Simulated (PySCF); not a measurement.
Gas-phase reaction: AlH3 + 3 C2HF3 + 2 H2 = Al(CH3)2F + 2 CH2FCF3

Energies from PySCF, thermal terms from the rigid-rotor harmonic-oscillator model, ideal gas at 1 bar. † marks an energy on the PBE0/def2-TZVP geometry and frequencies; other levels use their own. CCSD(T) freezes the core. 6-31G* has spherical d functions here. All species are closed-shell singlets. AlH3, Al(CH3)2F: computed as isolated molecules; such fragments, hydroxides, amides, oligomers or adducts are transient or little studied in the gas. CCSD(T) isn't extrapolated to the basis-set limit.

HF/6-31G* gives ΔH°(298 K) = -939 kJ.

What do CCSD(T)/def2-SVP†, HF/def2-TZVP†, PBE0/def2-QZVP† give?

CCSD(T)/def2-SVP†: -900 kJ; HF/def2-TZVP†: -897 kJ; PBE0/def2-QZVP†: -902 kJ. For scale, ΔH°(298 K) is -939 kJ at this level, -902 kJ at ωB97M-V/def2-TZVP†, and runs from -945 to -772 kJ over the 19 levels computed († marks an energy on the PBE0/def2-TZVP geometry).
